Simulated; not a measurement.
Species: Po+. Configuration: [Hg] 6p3 (the NIST ground configuration).

Method: Dirac Kohn-Sham, LDA (Slater exchange, Perdew-Zunger correlation), spin-unpolarised, spherical densities, point nucleus; open shells fill j = l - 1/2 first; computed with a radial shooting solver on a logarithmic mesh with Libxc functionals.

Energy parts (eV):
| part | energy |
|---|---|
| total | -605064.77 |
| kinetic | 711010.96 |
| electron-nucleus | -1536684.77 |
| Hartree | 231357.78 |
| exchange-correlation | -10748.75 |

Orbitals (lengths in bohr, moments of r in powers of bohr; <r^-3> diverges for s and p1/2):
[
 {"orbital": "1s1/2", "occ.": "2", "eigenvalue (eV)": "-93050.22", "<r^-3>": "-"},
 {"orbital": "2s1/2", "occ.": "2", "eigenvalue (eV)": "-16785.92", "<r^-3>": "-"},
 {"orbital": "2p1/2", "occ.": "2", "eigenvalue (eV)": "-16137.74", "<r^-3>": "-"},
 {"orbital": "2p3/2", "occ.": "4", "eigenvalue (eV)": "-13683.29", "<r^-3>": "25460"},
 {"orbital": "3s1/2", "occ.": "2", "eigenvalue (eV)": "-4078.779", "<r^-3>": "-"},
 {"orbital": "3p1/2", "occ.": "2", "eigenvalue (eV)": "-3785.371", "<r^-3>": "-"},
 {"orbital": "3p3/2", "occ.": "4", "eigenvalue (eV)": "-3234.014", "<r^-3>": "6069"},
 {"orbital": "3d3/2", "occ.": "4", "eigenvalue (eV)": "-2754.050", "<r^-3>": "1069"},
 {"orbital": "3d5/2", "occ.": "6", "eigenvalue (eV)": "-2637.566", "<r^-3>": "863.3"},
 {"orbital": "4s1/2", "occ.": "2", "eigenvalue (eV)": "-953.6145", "<r^-3>": "-"},
 {"orbital": "4p1/2", "occ.": "2", "eigenvalue (eV)": "-825.5654", "<r^-3>": "-"},
 {"orbital": "4p3/2", "occ.": "4", "eigenvalue (eV)": "-688.5170", "<r^-3>": "1516"},
 {"orbital": "4d3/2", "occ.": "4", "eigenvalue (eV)": "-480.4354", "<r^-3>": "244.2"},
 {"orbital": "4d5/2", "occ.": "6", "eigenvalue (eV)": "-454.8678", "<r^-3>": "192.3"},
 {"orbital": "4f5/2", "occ.": "6", "eigenvalue (eV)": "-183.9151", "<r^-3>": "43.55"},
 {"orbital": "5s1/2", "occ.": "2", "eigenvalue (eV)": "-179.2685", "<r^-3>": "-"},
 {"orbital": "4f7/2", "occ.": "8", "eigenvalue (eV)": "-177.9329", "<r^-3>": "41.17"},
 {"orbital": "5p1/2", "occ.": "2", "eigenvalue (eV)": "-134.0421", "<r^-3>": "-"},
 {"orbital": "5p3/2", "occ.": "4", "eigenvalue (eV)": "-106.6383", "<r^-3>": "299.1"},
 {"orbital": "5d3/2", "occ.": "4", "eigenvalue (eV)": "-43.0304", "<r^-3>": "33.94"},
 {"orbital": "5d5/2", "occ.": "6", "eigenvalue (eV)": "-39.5650", "<r^-3>": "26.06"},
 {"orbital": "6s1/2", "occ.": "2", "eigenvalue (eV)": "-24.6529", "<r^-3>": "-"},
 {"orbital": "6p1/2", "occ.": "2", "eigenvalue (eV)": "-14.8658", "<r^-3>": "-"},
 {"orbital": "6p3/2", "occ.": "1", "eigenvalue (eV)": "-12.0688", "<r^-3>": "29.36"}
]

The highest occupied level is 6p3/2 at -12.069 eV. For comparison, the ionisation energy in NIST's Atomic Spectra Database is 19 eV (semi-empirical). In exact Kohn-Sham theory the highest level is minus the ionisation energy, but local and semilocal functionals leave it too shallow, through self-interaction and a potential that decays too fast; potentials with the right tail come closer.

Beside tabulated values, note that spin-unpolarised runs miss the spin-polarisation part of the exchange energy of open shells.

Cost: the calculation behind this took 0.18 s on one thread (processor not recorded).
